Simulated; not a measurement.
`C/N=C(\C)O` and `C/N=C(\C)[SiH3]` differ in one atom or group.

PBE0-D4/def2-TZVP geometries, multiplicity 1. Each molecule was computed in one conformer, which needn't be the lowest.

```json
{"property": "LUMO energy (ωB97M-V/def2-TZVPP) / eV", "`C/N=C(\\C)O`": "2.56"}
{"property": "HOMO energy (B3LYP/def2-TZVPP) / eV", "`C/N=C(\\C)O`": "-7.09"}
{"property": "size of the dipole moment (ωB97M-V/def2-TZVPP) / D", "`C/N=C(\\C)O`": "1.37"}
{"property": "HOMO–LUMO gap (PBE/def2-TZVPP) / eV", "`C/N=C(\\C)O`": "5.48"}
{"property": "LUMO energy (PBE0/def2-TZVPP) / eV", "`C/N=C(\\C)O`": "0.71"}
{"property": "LUMO energy (PBE/def2-TZVPP) / eV", "`C/N=C(\\C)O`": "-0.37"}
```

(1) Give the same properties after the change, and the shifts. (An estimate is asked.)

Answers

(1) The program gave:
```json
{"property": "LUMO energy (ωB97M-V/def2-TZVPP) / eV", "`C/N=C(\\C)[SiH3]`": "1.58", "shift": "-0.98"}
{"property": "HOMO energy (B3LYP/def2-TZVPP) / eV", "`C/N=C(\\C)[SiH3]`": "-6.61", "shift": "0.48"}
{"property": "size of the dipole moment (ωB97M-V/def2-TZVPP) / D", "`C/N=C(\\C)[SiH3]`": "2.12", "shift": "0.75"}
{"property": "HOMO–LUMO gap (PBE/def2-TZVPP) / eV", "`C/N=C(\\C)[SiH3]`": "3.77", "shift": "-1.71"}
{"property": "LUMO energy (PBE0/def2-TZVPP) / eV", "`C/N=C(\\C)[SiH3]`": "-0.60", "shift": "-1.31"}
{"property": "LUMO energy (PBE/def2-TZVPP) / eV", "`C/N=C(\\C)[SiH3]`": "-1.65", "shift": "-1.28"}
```

With PBE0 the HOMO rises by 0.46 eV and the LUMO falls by 1.31 eV, so the gap narrows by about 1.77 eV. PBE moves the HOMO by 0.43 eV and ωB97M-V by 0.44 eV. Dipoles are sizes alone; their direction can turn.

B3LYP here is the variant with VWN-RPA as its local correlation; programs differ in this.

Positive LUMOs are unbound, so they and the gaps depend on the basis.

Wall times of runs on species here (12 to 14 atoms): PBE0-D4/def2-TZVPP single point (2 runs), 1.6 to 3.5 s each; B97M-V/def2-TZVPP single point, 4.2 s; wB97M-V/def2-TZVPP single point (2 runs), 6 to 14 s each; PBE0-D4/def2-TZVP relaxation (2 runs), 16 to 54 s each; PBE0-D4/def2-TZVP vibrational analysis, 1.7 min. They ran on 4 threads of Arm Neoverse V1 or Intel Xeon Platinum 8488C. The hosts were shared, and the program was a development build.
